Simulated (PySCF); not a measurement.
Output of ΔSCF core-hole calculations on C8H22Al2 ((Me2Al-mu-Et)2).

Method: delta-SCF UKS SCAN, pcX-2 on the ionised atom, pcseg-1 elsewhere, spin-free X2C (PySCF 2.14.0). The program numbers atoms from 0. The cycles run on a coarse integration grid; for E(ground) and E(ion) the exchange–correlation energy is redone on a finer one, so they differ from the last cycle, and only they enter the binding energy.

```
ground state, core basis on atom 0 (Al), 300 functions
  cycle   1  E = -803.44592265  |g| = 1.00e+00
  cycle   2  E = -803.23847143  |g| = 1.28e+00
  cycle   3  E = -803.71927304  |g| = 5.76e-02
  cycle   4  E = -803.72001485  |g| = 3.05e-02
  cycle   5  E = -803.72026184  |g| = 1.05e-02
  cycle   6  E = -803.72028618  |g| = 3.15e-03
  cycle   7  E = -803.72028762  |g| = 9.79e-04
  cycle   8  E = -803.72028825  |g| = 1.89e-04
  E(ground) = -803.76633637 Eh
hole in Al 1s of atom 0
  cycle   1  E = -745.16220545  |g| = 3.98e+00
  cycle   2  E = -745.21816826  |g| = 2.08e+00
  cycle   3  E = -745.82781572  |g| = 7.27e-01
  cycle   4  E = -746.14231348  |g| = 2.67e-01
  ...
  cycle   8  E = -746.18634802  |g| = 2.62e-03
  cycle   9  E = -746.18635206  |g| = 7.84e-04
  cycle  10  E = -746.18635352  |g| = 2.77e-04
  E(ion) = -746.23590681 Eh   <S^2> = 0.7521   hole on atom = 1.000
```

Problem. What is the Al 1s binding energy of atom 0?

Solution. (-746.235907 − (-803.766336)) Eh × 27.2114 eV/Eh = 1565.48 eV, for the aluminium bonded to 4 C.

```
ground state, core basis on atom 1 (C), 289 functions
  cycle   1  E = -803.64761749  |g| = 5.74e-02
  cycle   2  E = -803.64757184  |g| = 2.01e-02
  cycle   3  E = -803.64754949  |g| = 2.22e-02
  cycle   4  E = -803.64767649  |g| = 1.33e-03
  cycle   5  E = -803.64768011  |g| = 2.37e-04
  E(ground) = -803.72999446 Eh
hole in C 1s of atom 1
  cycle   1  E = -792.44812084  |g| = 1.50e+00
  cycle   2  E = -791.93740342  |g| = 1.70e+00
  cycle   3  E = -792.98902617  |g| = 2.94e-01
  cycle   4  E = -793.01969769  |g| = 8.98e-02
  ...
  cycle   8  E = -793.02400053  |g| = 1.29e-03
  cycle   9  E = -793.02400469  |g| = 6.05e-04
  cycle  10  E = -793.02400356  |g| = 2.83e-04
  E(ion) = -793.10596414 Eh   <S^2> = 0.7668   hole on atom = 1.000
```

Problem. What is the C 1s binding energy of atom 1?

Solution. (-793.105964 − (-803.729994)) Eh × 27.2114 eV/Eh = 289.10 eV, for the carbon bonded to Al and 3 H.

The ground state is recomputed for each atom, because the flexible core basis sits on the ionised atom alone; energies of different blocks can't be mixed. Isolated species at its PBE0-D3(BJ)/def2-SVP geometry, gas phase.
Labels such as C1 count atoms from 1, the log's own numbers from 0.
